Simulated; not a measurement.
Q: Cf40+, configuration [Kr] 4d10 4f12. Method: scalar-relativistic Kohn-Sham, PBEsol, spin-polarised, spherical densities, finite nucleus; open shells are filled with parallel spins first (spin-orbit coupling, left out, can overturn this in heavy ions); Fermi nuclear charge, rms radius 5.84 fm (estimated from 0.836 A^(1/3) + 0.57 fm); computed with a radial shooting solver on a logarithmic mesh with Libxc functionals. Some entries of the table are withheld. Estimate them.

orbital,occ.,eigenvalue (eV),r(max) (bohr),<1/r> (bohr^-1)
1s down,1,-136924.7,0.007214,138.0
1s up,1,-136924.7,0.007214,138.0
2s up,1,-27421.86,0.04370,32.58
2s down,1,-27421.72,0.04370,32.58
2p up,3,-22527.87,0.03806,26.22
2p down,3,-22527.74,0.03806,26.22
3s up,1,-8114.356,0.1241,11.96
3s down,1,-8111.470,0.1241,11.97
3p up,3,-6772.757,0.1284,10.20
3p down,3,-6769.631,0.1284,10.20
3d up,5,-5723.612,0.1052,9.386
3d down,5,-5721.146,0.1052,9.390
4s up,1,-3122.941,0.2731,5.342
4s down,1,-3118.766,0.2732,5.339
4p up,3,-2673.915,0.2937,4.653
4p down,3,-2670.073,0.2937,4.650
4d up,5,-2267.992,0.2940,4.243
4d down,5,-2264.196,0.2941,4.239
4f up,7,(1),0.2481,3.944
4f down,5,(2),0.2483,3.941
5s up,0,-1597.447,0.5261,2.778
5s down,0,-1595.505,0.5265,2.774
5p up,0,-1420.665,0.5707,2.490
5p down,0,-1419.007,0.5712,2.488

A: 
(1) 4f up eigenvalue (eV): -1864.257
(2) 4f down eigenvalue (eV): -1859.851

Timing: the calculation behind this took 0.2 s on one thread (processor not recorded).
